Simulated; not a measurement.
Computed with an electronic-structure code on PBE0-D4/def2-TZVP structures; ΔE is electronic, products minus reactants. CBS: MP2 limit from def2 TZ/QZ plus the TZ coupled-cluster correction, frozen cores. This one scheme is used for every species. DFT in def2-TZVPP. Scalar relativity is left out up to krypton. Each species was taken in one conformer, which may not be the lowest.

`[NH2][Zn][AlH][F]` + silanol → `[F][AlH][O][SiH3]` + `[NH2][ZnH]`  (cleavage of the Al–Zn bond)

`[NH2][Zn][AlH][F]`:

```xyz
7

N    -1.130   -0.236   -1.853
Zn   -0.206   -0.062   -0.293
Al    0.981    0.247    1.833
F     2.288    1.269    1.804
H    -1.823   -0.949   -2.014
H    -0.806    0.129   -2.734
H     0.695   -0.398    3.257
```

`O[SiH3]`:

```xyz
6

O     0.449   -0.531   -1.076
Si   -0.274    0.073    0.275
H     1.358   -0.284   -1.246
H     0.435   -0.350    1.514
H    -1.652   -0.469    0.275
H    -0.316    1.561    0.258
```

`[F][AlH][O][SiH3]`:

```xyz
8

F    -1.753   -2.305   -0.026
Al   -1.642   -0.712   -0.418
O    -0.215    0.101   -0.111
Si    1.274    0.608    0.309
H    -2.872    0.000   -1.067
H     2.133    0.687   -0.900
H     1.184    1.954    0.932
H     1.891   -0.333    1.281
```

`[NH2][ZnH]`:

```xyz
5

N    -0.210   -0.583    0.561
Zn    0.457    0.620   -0.626
H    -0.754   -1.366    0.232
H    -0.600   -0.264    1.435
H     1.107    1.593   -1.601
```

```csv
level,ΔE (kcal/mol)
LDA (SPW92),-28.1
PBE-D4,-26.6
PBE0-D4,-28.3
CAM-B3LYP-D4,-33.2
ωB97M-V,-31.5
BHLYP,-32.7
HF/def2-TZVPP,-34.3
HF/def2-QZVPP,-34.7
```

(1) What does CCSD(T)/CBS give? (An estimate is asked.)

Largest T1 diagnostic among the species: 0.016.

Answers

(1) Computed: -31.3 kcal/mol. The listed levels differ from it by 3.2, 4.7, 3.0, -1.9, -0.2, -1.4, -3.0, -3.4 kcal/mol.

From BLYP to BHLYP (50 % exact exchange), in def2-TZVPP and without D4, ΔE moves by −3.4 kcal/mol. Leaving LDA and LC-ωPBE aside and taking each functional with its dispersion term where it has one, the values, not all of them listed here, spread over 6.7 kcal/mol, from BHLYP-D4 to PBE-D4. LDA lies −2.0 kcal/mol from PBE without D4.

Wall times of runs on species here (5 to 8 atoms): PBE-D4/def2-TZVPP single point (4 runs), 1.1 to 3.7 s each on 2 threads; PBE0-D4/def2-TZVPP single point (4 runs), 1 to 5.5 s each on 2 threads; CCSD(T)/def2-TZVPP single point (2 runs), 2.3 to 5.5 s each on 2 threads, plus one NVIDIA H100 GPU for one of the runs; MP2/def2-QZVPP single point, 4.3 s on 2 threads; CCSD(T)/def2-QZVPP single point, 15 s on one NVIDIA H100 GPU, with 2 threads; PBE0-D4/def2-TZVP vibrational analysis (4 runs), 22 s to 2.5 min each on 2 threads. They ran on AMD EPYC 7R13 or Arm Neoverse V1 (where recorded). Some hosts and some GPUs were shared, and the program was a development build.
